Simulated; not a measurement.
`O[SiH2][SiH](O)F` + CH₄ → `C[SiH](O)[SiH2]O` + H–F  (formal exchange of groups at the Si–F bond)

Isolated molecules relaxed with PBE0-D4/def2-TZVP; ΔE leaves out vibrations. CCSD(T)/CBS adds triple-zeta CCSD(T) − MP2 to the extrapolated MP2 energy (def2 sets, frozen cores). This one scheme is used for every species. Functionals use def2-TZVPP. Each species was taken in one conformer, which may not be the lowest.

**Question.** Is it downhill or uphill in electronic energy at CCSD(T)/CBS, and by how much? (Estimate.)

**Answer.** Computed: Uphill: ΔE = +35.9 kcal/mol.

**Question.** What do these levels give: PBE0-D4, B2PLYP, PBE0, HF/def2-TZVPP, CCSD/def2-TZVPP, MP2/def2-QZVPP? (Estimate.)

**Answer.** The program gave: PBE0-D4 34.3, B2PLYP 38.4, PBE0 35.3, HF/def2-TZVPP 41.8, CCSD/def2-TZVPP 36.7, MP2/def2-QZVPP 36.0 kcal/mol.

Largest T1 diagnostic among the species: 0.012.

The D4 term adds −1.6 kcal/mol with B3LYP and −0.9 kcal/mol with PBE0; it sums over pairs of atoms, weighted by their polarisabilities, and B3LYP, whose exchange is more repulsive, gets the larger term. In def2-TZVPP, CCSD(T) changes the Hartree–Fock value by −5.7 kcal/mol (the triples alone add −0.7 kcal/mol) and MP2 changes it by −5.9 kcal/mol.

B3LYP here is the variant with VWN-RPA as its local correlation; programs differ in this.

Wall times of runs on species here (2 to 13 atoms): PBE0-D4/def2-TZVPP single point (4 runs), 0.15 to 3.9 s each; CCSD(T)/def2-TZVPP single point (4 runs), 0.25 s to 4.4 min each. They ran on 2 to 4 threads of Arm Neoverse V2 (where recorded). Some hosts were shared, and the program was a development build.
